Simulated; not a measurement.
Consider the formal exchange of groups at a Zn–C bond: `C[CH](Cl)[ZnH]` + `C[SiH2][SiH2]O` → `O[SiH2][SiH2][ZnH]` + `CC(C)Cl`.

Isolated molecules relaxed with PBE0-D4/def2-TZVP; ΔE leaves out vibrations. CCSD(T)/CBS adds triple-zeta CCSD(T) − MP2 to the extrapolated MP2 energy (def2 sets, frozen cores). Functionals use def2-TZVPP. B3LYP here is the variant with VWN-RPA as its local correlation; programs differ in this. Scalar relativity is left out up to krypton. Each species was taken in one conformer, which may not be the lowest.

```tsv
level	ΔE (kJ/mol)	difference from CCSD(T)/CBS
PBE-D4	-34.5	-3.8
r2SCAN-D4	-30.7	0.0
PBE0-D4	-37.8	-7.1
B3LYP-D4	-30.6	0.1
ωB97X-V	-31.8	-1.1
ωB97M-V	-30.1	0.6
B2PLYP	-28.7	2.0
PBE	-34.7	-4.0
r2SCAN	-30.8	-0.1
PBE0	-37.9	-7.2
B3LYP	-30.9	-0.2
HF/def2-TZVPP	-38.0	-7.3
MP2/def2-TZVPP	-25.7	5.0
SCS-MP2/def2-TZVPP	-26.5	4.2
CCSD/def2-TZVPP	-31.8	-1.1
CCSD(T)/def2-TZVPP	-30.8	-0.1
HF/def2-QZVPP	-37.1	-6.4
MP2/def2-QZVPP	-25.3	5.4
SCS-MP2/def2-QZVPP	-26.3	4.4
HF/CBS(def2)	-37.0	-6.3
MP2/CBS(def2)	-25.6	5.1
CCSD/CBS(def2)	-31.7	-1.0
CCSD(T)/CBS	-30.7	0
```

Largest T1 diagnostic among the species: 0.014.

In def2-TZVPP, CCSD(T) changes the Hartree–Fock value by +7.2 kJ/mol (the triples alone add +1.0 kJ/mol) and MP2 changes it by +12.3 kJ/mol. From PBE to PBE0 (25 % exact exchange), in def2-TZVPP and without D4, ΔE moves by −3.2 kJ/mol.

CCSD(T)/CBS has its own doubt, a few kJ/mol, so smaller differences from it don't rank the levels.

Wall times of runs on species here (9 to 12 atoms): PBE-D4/def2-TZVPP single point (4 runs), 2.5 to 3.8 s each; B3LYP-D4/def2-TZVPP single point (4 runs), 4.6 to 8.5 s each; MP2/def2-QZVPP single point (2 runs), 22 to 32 s each; CCSD(T)/def2-TZVPP single point (2 runs), 2.1 to 6.8 min each. They ran on 2 to 4 threads of Arm Neoverse V1. The hosts were shared, so the times are rough. The program was a development build.
